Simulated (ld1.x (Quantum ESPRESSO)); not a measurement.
**Building the PAW potential for Sn (Z = 50) (PBEsol, scalar-relativistic).**

ld1.x (Quantum ESPRESSO) 7.5 was run on this input:

```
&input
   title='Sn', zed=50., rel=1, dft='PBESOL', iswitch=3,
   config='[Kr] 4d10 5s2 5p1',
   nld=3, rlderiv=2.40, eminld=-4.0, emaxld=5.0, deld=0.02
 /
 &inputp
   pseudotype=3, lpaw=.true., tm=.true., lloc=-1, rcloc=1.75,
   nlcc=.true., new_core_ps=.true.,
   which_augfun='PSQ', rmatch_augfun=0.45,
   file_pseudopw='Sn.UPF', file_wfcaegen='ae.wfc', file_wfcncgen='nc.wfc', file_beta='beta', file_chi='chi', file_wfcusgen='us.wfc'
 /
6
5S  1  0   2.00   0.00  1.70  2.20  0.0
5S  1  0   0.00   0.80  1.70  2.20  0.0
5P  2  1   1.00   0.00  1.85  2.10  0.0
5P  2  1   0.00   0.90  1.85  2.10  0.0
4D  3  2  10.00   0.00  0.45  0.45  0.0
4D  3  2   0.00  -2.05  0.45  0.45  0.0
 &test
   configts(1)='4d10 5s2 5p1'
 /
```

Command:

```bash
ld1.x < Sn.in > Sn.out
```

The program printed (shortened: banner, matrices, multipoles, cross overlaps and the repeated all-electron block are left out):

```
[... start of the log left out ...]
     s(2S/2S) =  1.000000  <r> =   0.1256  <r2> =    0.0186  r(max) =   0.1068
     s(2P/2P) =  1.000000  <r> =   0.1096  <r2> =    0.0147  r(max) =   0.0853
     s(3S/3S) =  1.000000  <r> =   0.3396  <r2> =    0.1318  r(max) =   0.3090
     s(3P/3P) =  1.000000  <r> =   0.3379  <r2> =    0.1325  r(max) =   0.3013
     s(4S/4S) =  1.000000  <r> =   0.8185  <r2> =    0.7584  r(max) =   0.7412
     s(4P/4P) =  1.000000  <r> =   0.8859  <r2> =    0.8972  r(max) =   0.7890
     s(3D/3D) =  1.000000  <r> =   0.3147  <r2> =    0.1176  r(max) =   0.2498
     s(4D/4D) =  1.000000  <r> =   1.0972  <r2> =    1.4312  r(max) =   0.8829
     s(5S/5S) =  1.000000  <r> =   2.3010  <r2> =    5.9997  r(max) =   1.9897
     s(5P/5P) =  1.000000  <r> =   2.8858  <r2> =    9.5267  r(max) =   2.4302

     ------------------------ End of All-electron run ------------------------

     --------------------- Generating PAW atomic setup --------------------

      Generating local potential from pseudized AE potential:
      Matching radius rcloc =   1.7500

      Local pseudo, rcloc= 1.756 Estimated cut-off energy=     7.85 Ry

      Computing core charge for nlcc:

       r > 0.65 : true rho core
      Core charge pseudized with two Bessel functions
      Integrated core pseudo-charge :  14.21
      Wfc-us  5S rcutus= 2.199  Estimated cut-off energy=     9.57 Ry
      Wfc-us  5S rcutus= 2.199  Estimated cut-off energy=    14.26 Ry
      Wfc-us  5P rcutus= 2.092  Estimated cut-off energy=    16.52 Ry
      Wfc-us  5P rcutus= 2.092  Estimated cut-off energy=    18.98 Ry

 %%%%%%%%%%%%%%%%%%%%%%%%%%%%%%%%%%%%%%%%%%%%%%%%%%%%%%%%%%%%%%%%%%%%%%%%%%%%%%
     Error in routine invmat (5):
     error in DGETRF
 %%%%%%%%%%%%%%%%%%%%%%%%%%%%%%%%%%%%%%%%%%%%%%%%%%%%%%%%%%%%%%%%%%%%%%%%%%%%%%

     stopping ...
```

The run stopped because a PAW channel has rcut = rcutus, so it is not pseudised and its block of the matrix B = ⟨φ|χ⟩ is zero.

The run took about 0.68 s on one core of a shared server CPU.
